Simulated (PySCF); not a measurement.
Compound: SiEt2(NHiPr)2, C10H26N2Si.
SMILES: `N(C(C)C)[Si](CC)(CC)NC(C)C`

The closed-shell ground state was solved at several levels (PySCF, density fitting, gas phase, non-relativistic). Geometry: PBE0-D3(BJ)/def2-SVP, one conformer, isolated molecule.

| level | basis functions | HOMO (eV) | LUMO (eV) | gap (eV) | dipole (D) |
| --- | --- | --- | --- | --- | --- |
| B3LYP/def2-SVPD | 472 | -5.97 | 0.18 | 6.15 | 0.86 |
| PBE0/pcSseg-1 | 358 | -6.16 | 1.04 | 7.20 | 0.93 |

(1) Estimate the row for KT2/pcSseg-1, a basis of 358 functions; the other rows only guide the guess.

(2) Over all these levels, which gives the widest orbital gap and which the narrowest?

(3) How far do the dipole and the HOMO energy spread over the levels?

Answers

(1) HOMO -4.98 eV, LUMO 0.05 eV, gap 5.03 eV, dipole 0.87 D.

(2) PBE0/pcSseg-1 (global hybrid, 25 % exact exchange) has the widest, 7.20 eV, and KT2/pcSseg-1 (GGA) the narrowest, 5.03 eV. The two share the basis. From the narrowest to the widest the HOMO moves by -1.18 eV and the LUMO by +0.99 eV.

(3) The dipole runs from 0.86 to 0.93 D (mean 0.89 D) and the HOMO from -6.16 to -4.98 eV.

Wall times with 39 atoms in the input: KT2/pcSseg-1 NMR shielding, 92 s; PBE0/pcSseg-1 NMR shielding, 1.7 min; TDDFT B3LYP/def2-SVPD, 2.9 min. They ran on 2 threads of Intel Xeon 6975P-C. This isn't a like-for-like benchmark. The hosts were shared with other jobs.
